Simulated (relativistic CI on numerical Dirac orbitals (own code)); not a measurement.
# What each ingredient does to the levels of Ac88+

Base calculation: Dirac-Coulomb-Breit CI, KLI orbitals optimised for each configuration, a model potential for QED.

Configurations in the expansion: 1s, 2s, 2p, 3s, 3p, 3d, 4s, 4p, 4d, 4f, 5s, 5p, 5d, 5f, 5g, 6s, 6p, 6d. Levels of other configurations are missing.

Variants: (1) QED terms removed; (2) non-relativistic limit. Shifts of the energy above 1s 2S_1/2, in eV, for the lowest level and the first level of each name with at least 55 % of one term (blank where a level changes its place among those of its configuration and J or its character, or is not in the variant):

```
     Level    Base  Δ(1)    Δ(2)
 1s 2S_1/2       0     0       0
2p 2P°_1/2   90488  +227   -9673
 2s 2S_1/2   90548  +191   -9731
2p 2P°_3/2   94379  +226  -13564
3p 2P°_1/2  108484  +234  -12701
 3s 2S_1/2  108502  +223  -12718
 3d 2D_3/2  109642  +236  -13859
3p 2P°_3/2  109645  +233  -13862
 3d 2D_5/2  109945  +235  -14162
4p 2P°_1/2  114609  +235  -13587
 4s 2S_1/2  114617  +230  -13594
 4d 2D_3/2  115092  +236  -14070
4p 2P°_3/2  115093  +235  -14071
4f 2F°_5/2  115221  +236  -14199
```

Time and hardware: 3 timed runs behind this took 0.21 to 1.2 s of wall time each, on one thread (processor not recorded).
